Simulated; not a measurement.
Species: Co3+. Configuration: [Ar] 3d4 4f2 (not the ground configuration). All-electron calculation, scalar-relativistic Kohn-Sham, LDA (Slater exchange, Perdew-Wang correlation), spin-polarised, spherical densities, finite nucleus; open shells are filled with parallel spins first; Fermi nuclear charge, rms radius 3.7875 fm. Program: a radial shooting solver on a logarithmic mesh with Libxc functionals.

Normalised radial functions P(r) = r R(r), r in bohr:

r           3s up
0.003256   0.1049
0.003761   0.1191
0.004309   0.1340
0.004976   0.1515
0.005747   0.1707
0.006584   0.1904
0.007604   0.2129
0.008711   0.2356
0.01006    0.2608
0.01153    0.2854
0.01331    0.3115
0.01537    0.3368
0.01761    0.3589
0.02034    0.3788
0.0233     0.3925
0.02691    0.3994
0.03083    0.3963
0.03561    0.3797
0.04113    0.3465
0.04712    0.2972
0.05441    0.2236
0.06234    0.1329
0.072      0.0152
0.08249   -0.1134
0.09526   -0.2615
0.11      -0.4110
0.126     -0.5397
0.1456    -0.6450
0.1668    -0.6970
0.1926    -0.6830
0.2207    -0.5916
0.2548    -0.4062
0.2943    -0.1372
0.3372     0.1734
0.3894     0.5261
0.4461     0.8398
0.5152     1.1046
0.5903     1.2561
0.6817     1.2928
0.7873     1.2071
0.902      1.0391
1.042      0.8100
1.193      0.5855
1.378      0.3750
1.579      0.2215
1.824      0.1121
2.106      0.0492
2.413      0.0195
2.787      0.0061
3.193      0.0017
3.687      0.0003
4.224      0.0001
4.879      0.0000
5.634      0.0000
6.455      0.0000
7.455      0.0000
8.541      0.0000
9.864      0.0000
11.3       0.0000
13.05      0.0000

3s up: eigenvalue -171.42 eV, 2 radial nodes at r = 0.0732, 0.313 bohr, <r> = 0.751 bohr, 90 % of the charge inside 1.12 bohr.

Timing: the calculation behind this took 0.17 s (wall time) on one thread (processor not recorded).
